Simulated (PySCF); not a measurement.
B3H5N3, charge -1, multiplicity 1. Atoms are numbered in the order given.

```xyz
11

B      0.0000     1.1918    -0.8052
N      0.0000     0.0000    -1.5257
B      0.0000    -1.1918    -0.8052
N      0.0000    -1.2115     0.6694
B      0.0000     0.0000     1.4108
N      0.0000     1.2115     0.6694
H      0.0000     2.3196    -1.3187
H      0.0000    -2.3196    -1.3187
H      0.0000    -2.0971     1.1546
H      0.0000     0.0000     2.6338
H      0.0000     2.0971     1.1546
```
Charge -1, spin multiplicity 1.

Geometry optimised at PBE0-D3(BJ)/def2-SVPD. The spin state was assumed, not searched. The isomer is the one that the SMILES or the coordinates give; other isomers of the formula were not compared.

These are PySCF with r2SCAN/def2-SVPD values and carry that method's errors.

Mulliken values depend strongly on the basis, most of all with diffuse functions as here. ESP charges are fitted to the potential on shells at 1.4 to 2.0 van der Waals radii. Atomic charges (e):

```json
[
 {"atom": "B1", "ESP fit": "0.79", "IAO": "0.11", "Mulliken": "-0.50", "meta-Löwdin": "0.03"},
 {"atom": "N2", "ESP fit": "-1.15", "IAO": "-0.60", "Mulliken": "-0.17", "meta-Löwdin": "-0.50"},
 {"atom": "B3", "ESP fit": "0.79", "IAO": "0.11", "Mulliken": "-0.50", "meta-Löwdin": "0.03"},
 {"atom": "N4", "ESP fit": "-0.84", "IAO": "-0.49", "Mulliken": "-0.03", "meta-Löwdin": "(withheld)"},
 {"atom": "B5", "ESP fit": "0.55", "IAO": "0.12", "Mulliken": "-0.23", "meta-Löwdin": "(withheld)"},
 {"atom": "N6", "ESP fit": "-0.84", "IAO": "-0.49", "Mulliken": "-0.03", "meta-Löwdin": "(withheld)"},
 {"atom": "H7", "ESP fit": "-0.31", "IAO": "-0.10", "Mulliken": "0.30", "meta-Löwdin": "-0.10"},
 {"atom": "H8", "ESP fit": "-0.31", "IAO": "-0.10", "Mulliken": "0.30", "meta-Löwdin": "-0.10"},
 {"atom": "H9", "ESP fit": "0.29", "IAO": "0.24", "Mulliken": "-0.20", "meta-Löwdin": "0.19"},
 {"atom": "H10", "ESP fit": "-0.24", "IAO": "-0.06", "Mulliken": "0.26", "meta-Löwdin": "(withheld)"},
 {"atom": "H11", "ESP fit": "0.29", "IAO": "0.24", "Mulliken": "-0.20", "meta-Löwdin": "0.19"}
]
```

**Question.** Some entries are withheld; supply them. (An estimate is asked for; the answer gives what the named calculation found.)

**Answer.** 
- N4, meta-Löwdin: -0.36
- B5, meta-Löwdin: 0.04
- N6, meta-Löwdin: -0.36
- H10, meta-Löwdin: -0.07
